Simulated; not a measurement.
Consider the ligand exchange at the Si–C bond: `N[SiH](F)C[SiH3]` + `N[SiH](O)S` → `N[Si@H](F)S[Si@@H](N)O` + `C[SiH3]`.

Calculated with an electronic-structure code (gas phase, PBE0-D4/def2-TZVP geometries, no zero-point term in ΔE). CCSD(T)/CBS adds triple-zeta CCSD(T) − MP2 to the extrapolated MP2 energy (def2 sets, frozen cores). This one scheme is used for every species. Functionals use def2-TZVPP. B3LYP here is the variant with VWN-RPA as its local correlation; programs differ in this. Each species was taken in one conformer, which may not be the lowest.

| level | ΔE (kJ/mol) |
| --- | --- |
| ωB97M-V | -67.5 |
| PBE | -73.5 |
| PBE0 | -71.1 |
| B3LYP | -67.1 |

Problem. What does CCSD(T)/CBS give? (Estimate.)

Solution. The calculation gave: -68.8 kJ/mol. The listed levels differ from it by 1.3, -4.7, -2.3, 1.7 kJ/mol.

Largest T1 diagnostic among the species: 0.012.

In def2-TZVPP, CCSD(T) changes the Hartree–Fock value by −10.2 kJ/mol (the triples alone add −3.8 kJ/mol) and MP2 changes it by −15.0 kJ/mol. The D4 term adds −6.8 kJ/mol with B3LYP and −3.7 kJ/mol with PBE0; it sums over pairs of atoms, weighted by their polarisabilities, and B3LYP, whose exchange is more repulsive, gets the larger term.

CCSD(T)/CBS has its own doubt, a few kJ/mol and more with outer-core shells, so smaller differences from it don't rank the levels.

Wall times of runs on species here (8 to 14 atoms): PBE0-D4/def2-TZVPP single point (4 runs), 0.7 to 5.5 s each on 2 to 4 threads, plus one NVIDIA H100 GPU for one of the runs; PBE0-D4/def2-TZVP vibrational analysis (2 runs), 18 s to 2.4 min each on 2 to 4 threads. They ran on various AMD EPYC and Arm Neoverse processors. The hosts and some GPUs were shared, and the program was a development build.
